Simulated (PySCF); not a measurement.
Predicted microwave data (PBE0-D3(BJ)/def2-SVP geometry optimisation, gas phase (PySCF)) for one isomer of C8H20O2Si:

```
Rotational constants : A = 1070, B = 692.6, C = 551.3 MHz
Dipole components    : |μa| = 0.15 D, |μb| = 0.55 D, |μc| = 0.20 D
Inertial defect      : -285.57 u·Å²
κ                    : -0.45
```

**Question.** Which candidate fits, each taken in the one conformer that was computed?
A. `CCO[Si](CC)(CC)OCC` (SiEt2(OEt)2)
B. SiMe2(OiPr)2 (`CC(O[Si](C)(OC(C)C)C)C`)

**Answer.** B. It is CC(C)O[Si](C)(C)OC(C)C, an asymmetric top, point group C1. The candidates at the same level (rigid rotor, commonest isotopes):

```
                SMILES  A (MHz)  B (MHz)  C (MHz)  μa (D)  μb (D)  μc (D)  Δ (u·Å²)  point group           rotor
CC(C)O[Si](C)(C)OC(C)C     1070    692.6    551.3    0.15    0.55    0.20   -285.57           C1  asymmetric top
    CCO[Si](CC)(CC)OCC    866.3    647.7    526.4    0.79    0.66    0.96   -403.56           C1  asymmetric top
```

`CCO[Si](CC)(CC)OCC` has A 19 % too low. No structure here is proved a minimum.

Cost: of two timed runs behind this (PBE0-D3(BJ)/def2-SVP geometry optimisation; inputs of 31 atoms), the shorter took 5.8 min of wall time and the longer 11 min, on 2 threads of AMD EPYC 7R43. The hosts were shared with other jobs.
